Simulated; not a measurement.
Computed with an electronic-structure code on PBE0-D4/def2-TZVP structures; ΔE is electronic, products minus reactants. CCSD(T)/CBS is the MP2 limit (def2-TZVPP, def2-QZVPP) plus CCSD(T) − MP2 in def2-TZVPP, frozen cores. This one scheme is used for every species. Functionals use def2-TZVPP. One conformer a species, not always the lowest.

Consider the ligand exchange at a B–C bond: `FBC(F)Cl` + `OC(F)(F)F` → `FBOC(F)(F)F` + `FCCl`.

```csv
level,ΔE (kcal/mol)
BLYP-D4,-30.1
B2PLYP,-31.9
PBE,-28.8
PBE0,-30.2
LC-ωPBE,-31.1
CCSD(T)/def2-SVP,-32.6
HF/def2-QZVPP,-35.7
MP2/CBS(def2),-31.8
```

Q: What does CCSD(T)/CBS give? (Best estimate.)

A: The calculation gave: -31.6 kcal/mol. The listed levels differ from it by 1.5, -0.3, 2.8, 1.4, 0.5, -1.0, -4.1, -0.2 kcal/mol.

Largest T1 diagnostic among the species: 0.013.

From r2SCAN to r2SCAN0 (25 % exact exchange), in def2-TZVPP and without D4, ΔE moves by −0.8 kcal/mol. Leaving LDA and LC-ωPBE aside and taking each functional with its dispersion term where it has one, the values, not all of them listed here, spread over 4.6 kcal/mol, from BHLYP-D4 to revPBE-D4. At CCSD(T), def2-SVP lies −1.0 kcal/mol from the extrapolated value and def2-TZVPP −0.0 kcal/mol.

CCSD(T)/CBS has its own doubt, a few kJ/mol and more with outer-core shells, so smaller differences from it don't rank the levels.

Wall-clock times of runs on species here (5 to 8 atoms): revPBE-D4/def2-TZVPP single point (4 runs), 0.55 to 2.1 s each; PBE0-D4/def2-TZVP vibrational analysis (4 runs), 9.5 s to 1.9 min each. They ran on 2 to 4 threads of various Arm Neoverse and Intel Xeon processors (where recorded). Some hosts were shared, so the times are rough. The program was a development build.
